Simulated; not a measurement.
Species: OV0 centre in C33OH36, charge 0, gas phase. Level: CAM-B3LYP-D3(BJ)/def2-SVP // PBE-D3(BJ)/def2-SVP.  1 Ha = 627.51 kcal/mol.

```csv
state,geometry,total energy (Ha),<S²>
restricted singlet,restricted singlet,-1352.62230,0.00
broken-symmetry singlet,restricted singlet,-1352.64925,0.94
triplet,triplet,-1352.66617,2.02
```

Task: How much does spin polarisation lower the singlet? Give singlet minus triplet from the broken-symmetry energy, then after Yamaguchi's approximate spin projection, and say which state lies lower.

Result: Restricted minus broken-symmetry singlet: 16.9 kcal/mol. Broken-symmetry singlet minus triplet: 10.62 kcal/mol. The projection scales this by <S²>T / (<S²>T − <S²>BS) = 2.02 / 1.08 = 1.87, which gives 19.9 kcal/mol, so the triplet lies lower at this level. The projection assumes that the triplet alone contaminates the singlet, and strictly needs both energies at one geometry. Here the geometries differ, so the factor also scales the energy of distorting the triplet to the singlet's geometry, and 19.9 kcal/mol is an overestimate. The broken-symmetry state wasn't relaxed either, which also puts the singlet too high.
